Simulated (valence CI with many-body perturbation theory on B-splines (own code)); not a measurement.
# E1 line list for Fm67+

Computed by valence CI with perturbative core correlation (CI+MBPT): five valence electrons over a frozen Dirac-Fock core [Ar] 3d10, radial functions for each j: 9 s, 9 p, 8 d, 6 f, 3 g, 1 h, with the one-electron correlation potential Σ1, the two-electron term Σ2, the three-electron term Σ3, Breit, model QED; selected CI, second order for the rest (own B-spline code, finite nucleus).

No measured spectrum was set against this ion. As an estimate, large intervals hold to a few tenths of a per cent, small ones and those within an open d or f shell to about a per cent. Among the levels kept, up to 540 cm⁻¹ of a level comes from second order outside the variational space, and about a tenth of that is noise between levels of different J, which matters for small intervals.

Lines 51 to 100 of 221 in falling wavelength, among levels below 1130.7 eV, chosen from the strongest by gf and those to the six lowest levels. Wavelengths and rates use the calculated energies. Electric multipoles are in the length gauge, E1 and E2 with the static RPA response of the core. Weak lines are less certain than strong ones. Lines between different terms over intervals too small for the method are left out, as are lines whose strength nearly cancels. Where a level lies close to another of its J and parity, the split of strength between their lines is uncertain. The highest levels of a list are the least certain.

Levels are named by their leading jj configuration (3d3/2^4 stands for four electrons in 3d with j = 3/2), which in mixed levels can hold well under half, so a name can repeat and another be missing. Letters in brackets count levels of one name in rising energy.

```tsv
λ vac (nm)	Upper	Lower	A (s⁻¹)	S (a.u.) with core polarisation	S without
5.512	(4s 4p1/2^2 4p3/2 4d3/2) J=3/2 [a]	(4s 4p1/2^2 4p3/2^2) J=1/2	1.49e+10	4.93e-03	5.15e-03
5.494	(4s^2 4p1/2 4d3/2^2) J=5/2	(4s^2 4p1/2 4p3/2 4d3/2) J=5/2 [b]	1.72e+10	8.46e-03	8.84e-03
5.408	(4s^2 4p1/2 4d3/2 4d5/2) J=7/2	(4s^2 4p1/2 4p3/2 4d5/2) J=7/2 [b]	8.68e+09	5.42e-03	5.66e-03
5.367	(4s^2 4p1/2 4p3/2^2) J=3/2	(4s^2 4p1/2^2 4d3/2) J=3/2	5.36e+04	1.64e-08	2.10e-08
5.348	(4s^2 4p1/2 4p3/2 4d3/2) J=3/2 [a]	(4s^2 4p1/2 4p3/2^2) J=1/2	1.36e+10	4.12e-03	4.29e-03
5.348	(4s^2 4p1/2 4p3/2 4d3/2) J=1/2 [a]	(4s^2 4p1/2 4p3/2^2) J=1/2	1.30e+10	1.97e-03	2.05e-03
5.346	(4s^2 4p1/2 4d3/2 4d5/2) J=5/2	(4s^2 4p1/2 4p3/2 4d5/2) J=7/2 [b]	1.02e+10	4.61e-03	4.81e-03
5.191	(4s^2 4p1/2 4p3/2^2) J=5/2	(4s^2 4p1/2^2 4d3/2) J=3/2	2.11e+07	8.73e-06	9.38e-06
5.183	(4s^2 4p1/2 4d3/2 4d5/2) J=3/2 [a]	(4s^2 4p1/2 4p3/2 4d5/2) J=5/2 [b]	1.77e+10	4.86e-03	5.07e-03
5.143	(4s^2 4p1/2 4p3/2 4d3/2) J=5/2 [a]	(4s^2 4p1/2 4p3/2^2) J=5/2	3.24e+10	1.30e-02	1.36e-02
5.111	(4s^2 4p1/2 4p3/2 4d3/2) J=3/2 [a]	(4s^2 4p1/2 4p3/2^2) J=5/2	3.48e+10	9.16e-03	9.57e-03
5.064	(4s 4p1/2^2 4p3/2 4d3/2) J=3/2 [b]	(4s 4p1/2^2 4p3/2^2) J=3/2	4.62e+10	1.18e-02	1.24e-02
5.040	(4s^2 4p1/2 4d3/2 4d5/2) J=7/2	(4s^2 4p1/2 4p3/2 4d5/2) J=5/2 [a]	1.67e+10	8.46e-03	8.81e-03
5.026	(4s 4p1/2^2 4p3/2 4d3/2) J=3/2 [b]	(4s 4p1/2^2 4p3/2^2) J=1/2	1.70e+10	4.26e-03	4.45e-03
5.006	(4s 4p1/2^2 4p3/2 4d3/2) J=5/2 [a]	(4s 4p1/2^2 4p3/2^2) J=5/2	2.97e+10	1.10e-02	1.15e-02
4.988	(4s 4p1/2^2 4p3/2 4d3/2) J=3/2 [a]	(4s 4p1/2^2 4p3/2^2) J=5/2	6.13e+10	1.50e-02	1.57e-02
4.981	(4s^2 4p1/2 4p3/2 4d3/2) J=5/2 [a]	(4s^2 4p1/2 4p3/2^2) J=3/2	2.65e+07	9.70e-06	1.05e-05
4.976	(4s^2 4p1/2 4d3/2^2) J=1/2	(4s^2 4p1/2 4p3/2 4d3/2) J=1/2 [b]	4.02e+10	4.88e-03	5.10e-03
4.968	(4s^2 4p1/2 4p3/2^2) J=1/2	(4s^2 4p1/2^2 4d3/2) J=3/2	1.53e+05	1.85e-08	2.28e-08
4.967	(4s^2 4p1/2 4p3/2 4d3/2) J=7/2	(4s^2 4p1/2 4p3/2^2) J=5/2	9.13e+09	4.42e-03	4.61e-03
4.951	(4s^2 4p1/2 4p3/2 4d3/2) J=3/2 [a]	(4s^2 4p1/2 4p3/2^2) J=3/2	1.96e+10	4.70e-03	4.89e-03
4.951	(4s^2 4p1/2 4p3/2 4d3/2) J=1/2 [a]	(4s^2 4p1/2 4p3/2^2) J=3/2	2.36e+10	2.83e-03	2.95e-03
4.944	(4s^2 4p1/2 4d3/2 4d5/2) J=7/2	(4s^2 4p1/2 4p3/2 4d5/2) J=9/2	1.57e+10	7.51e-03	7.83e-03
4.943	(4s^2 4p1/2^2 4d3/2) J=3/2	(4s^2 4p1/2^2 4p3/2) J=3/2	5.68e+10	1.35e-02	1.41e-02
4.893	(4s 4p1/2^2 4p3/2 4d3/2) J=1/2 [b]	(4s 4p1/2^2 4p3/2^2) J=3/2	4.52e+10	5.22e-03	5.45e-03
4.871	(4s^2 4p1/2 4d3/2 4d5/2) J=9/2	(4s^2 4p1/2 4p3/2 4d5/2) J=9/2	5.69e+10	3.24e-02	3.38e-02
4.863	(4s^2 4p1/2 4p3/2 4f5/2) J=7/2 [a]	(4s^2 4p1/2 4p3/2 4d5/2) J=7/2 [b]	1.21e+10	5.49e-03	5.72e-03
4.851	(4s^2 4p1/2 4d3/2^2) J=5/2	(4s^2 4p1/2 4p3/2 4d3/2) J=3/2 [a]	2.44e+10	8.26e-03	8.60e-03
4.840	(4s 4p1/2^2 4p3/2 4d3/2) J=7/2	(4s 4p1/2^2 4p3/2^2) J=5/2	1.34e+10	5.99e-03	6.27e-03
4.823	(4s^2 4p1/2 4d3/2^2) J=5/2	(4s^2 4p1/2 4p3/2 4d3/2) J=5/2 [a]	3.18e+10	1.06e-02	1.10e-02
4.794	(4s^2 4p1/2 4d3/2 4d5/2) J=1/2	(4s^2 4p1/2 4p3/2 4d5/2) J=3/2 [a]	3.60e+10	3.92e-03	4.08e-03
4.786	(4s^2 4p1/2 4d3/2^2) J=3/2	(4s^2 4p1/2 4p3/2 4d3/2) J=5/2 [b]	1.79e+10	3.87e-03	4.04e-03
4.769	(4s^2 4p1/2 4d3/2 4d5/2) J=7/2	(4s^2 4p1/2 4p3/2 4d5/2) J=7/2 [a]	1.08e+10	4.61e-03	4.80e-03
4.670	(4s^2 4p1/2 4p3/2 4d3/2) J=3/2 [b]	(4s^2 4p1/2 4p3/2^2) J=1/2	9.02e+09	1.81e-03	1.89e-03
4.651	(4s^2 4p1/2 4p3/2 4d3/2) J=1/2 [b]	(4s^2 4p1/2 4p3/2^2) J=1/2	2.46e+09	2.44e-04	2.50e-04
4.587	(4s 4p1/2^2 4p3/2 4d3/2) J=3/2 [b]	(4s 4p1/2^2 4p3/2^2) J=5/2	1.92e+10	3.65e-03	3.80e-03
4.556	(4s^2 4p1/2^2 4f5/2) J=5/2	(4s^2 4p1/2^2 4d5/2) J=5/2	2.23e+10	6.24e-03	6.48e-03
4.550	(4s^2 4p1/2 4p3/2 4d3/2) J=5/2 [b]	(4s^2 4p1/2 4p3/2^2) J=5/2	7.07e+09	1.97e-03	2.06e-03
4.488	(4s^2 4p1/2 4p3/2 4d3/2) J=3/2 [b]	(4s^2 4p1/2 4p3/2^2) J=5/2	6.50e+09	1.16e-03	1.19e-03
4.423	(4s^2 4p1/2 4p3/2 4d3/2) J=5/2 [b]	(4s^2 4p1/2 4p3/2^2) J=3/2	5.53e+09	1.42e-03	1.47e-03
4.365	(4s^2 4p1/2 4p3/2 4d3/2) J=3/2 [b]	(4s^2 4p1/2 4p3/2^2) J=3/2	2.45e+09	4.03e-04	4.15e-04
4.348	(4s^2 4p1/2 4p3/2 4d3/2) J=1/2 [b]	(4s^2 4p1/2 4p3/2^2) J=3/2	4.54e+10	3.68e-03	3.84e-03
4.340	(4s^2 4p1/2 4p3/2 4f5/2) J=7/2 [a]	(4s^2 4p1/2 4p3/2 4d5/2) J=7/2 [a]	1.61e+10	5.20e-03	5.39e-03
4.324	(4s^2 4p1/2 4p3/2 4f5/2) J=7/2 [b]	(4s^2 4p1/2 4p3/2 4d5/2) J=7/2 [a]	1.48e+10	4.74e-03	4.92e-03
4.055	(4s^2 4p1/2^2 4f7/2) J=7/2	(4s^2 4p1/2^2 4d5/2) J=5/2	4.95e+11	1.30e-01	1.35e-01
3.673	(4s^2 4p1/2 4p3/2 4d5/2) J=7/2 [a]	(4s^2 4p1/2 4p3/2^2) J=5/2	2.76e+09	5.41e-04	5.62e-04
3.671	(4s^2 4p1/2 4p3/2 4d5/2) J=3/2 [a]	(4s^2 4p1/2 4p3/2^2) J=1/2	7.19e+09	7.02e-04	7.30e-04
3.657	(4s^2 4p1/2 4d3/2^2) J=3/2	(4s 4p1/2^2 4p3/2^2) J=3/2	1.90e+11	1.83e-02	1.90e-02
3.638	(4s^2 4p1/2 4d3/2^2) J=3/2	(4s 4p1/2^2 4p3/2^2) J=1/2	5.29e+10	5.03e-03	5.23e-03
3.616	(4s 4p1/2^2 4p3/2 4d5/2) J=3/2 [a]	(4s 4p1/2^2 4p3/2^2) J=3/2	2.36e+11	2.21e-02	2.30e-02
```

The run behind this took 3.4 min of wall time on one thread of Arm Neoverse V2. The host was shared with other jobs, which can slow a run.
